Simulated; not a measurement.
Values are calculated unless marked as measured or tabulated.
Task: These are the eigenvalues of the occupied orbitals of an atom or ion with whole-number occupations (hartree). Code: a radial shooting solver on a logarithmic mesh with Libxc functionals. Model: scalar-relativistic Kohn-Sham, LDA (Slater exchange, Perdew-Wang correlation), spin-polarised, spherical densities, finite nucleus; Fermi nuclear charge, rms radius of each element as measured or else 0.836 A^(1/3) + 0.57 fm.

orbital  eigenvalue
1s up     -3720.813
1s down   -3720.812
2s up     -681.3053
2s down   -681.3048
2p up     -576.5505
2p down   -576.5497
3s up     -168.5070
3s down   -168.5063
3p up     -138.9695
3p down   -138.9688
3d up     -110.9990
3d down   -110.9983
4s up     -41.18928
4s down   -41.18819
4p up     -31.51402
4p down   -31.51284
4d up     -21.00432
4d down   -21.00304
4f up      -9.58736
4f down    -9.58600
5s up      -8.74558
5s down    -8.74269
5p up      -5.87501
5p down    -5.87175
5d up      -2.71760
5d down    -2.71178
6s up      -1.63202
6s down    -1.61198
6p up      -1.00411
6p down    -0.98252

Which element is it, and in what charge state? The configuration may be excited. Open shells, if any, are filled with parallel spins first.

Result: Z = 87, francium, charge +2: Fr2+ in [Hg] 6p5. The list shows which subshells hold electrons but not how many an open one holds; the 1s level, -3720.8 hartree, gives Z - s = 86.3 by -(Z - s)^2/2, which with screening and relativity narrows Z to a few neighbours, and the depths of the outer levels then fix element, charge and occupations together.

Run time: the calculation behind this took 0.28 s of wall time on one thread of Intel Xeon Platinum 8375C. The host was shared with other jobs, which can slow a run.
